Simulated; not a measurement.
CH₃FSeZn, SMILES `[F][Zn][CH2][SeH]` at its PBE0-D4/def2-TZVP geometry, where that method's forces vanish. Total charge 0; spin multiplicity 1.

```xyz
7

F    -1.1188    0.0984    3.1940
Zn   -0.4817    0.1848    1.5675
C     0.2318    0.3140   -0.2113
Se   -0.1962   -1.3046   -1.2126
H    -0.2050    1.1788   -0.7107
H     1.3137    0.4344   -0.1564
H     0.4563   -0.9056   -2.4705
```

What forces (eV/Å) does PBE-D4/def2-TZVPP give on these atoms? (An estimate is asked.)

The program gave:
```
F1  -0.100 -0.016  0.253
Zn2  0.091  0.015 -0.228
C3  -0.007  0.095  0.147
Se4 -0.230 -0.408  0.083
H5  -0.091  0.182 -0.065
H6   0.206  0.037  0.044
H7   0.132  0.096 -0.232
```

Wall times of runs on this molecule (7 atoms): PBE-D4/def2-TZVPP single point, 2.9 s; PBE0-D4/def2-TZVP vibrational analysis, 2.5 min. They ran on 4 threads (processor not recorded). The program was a development build.
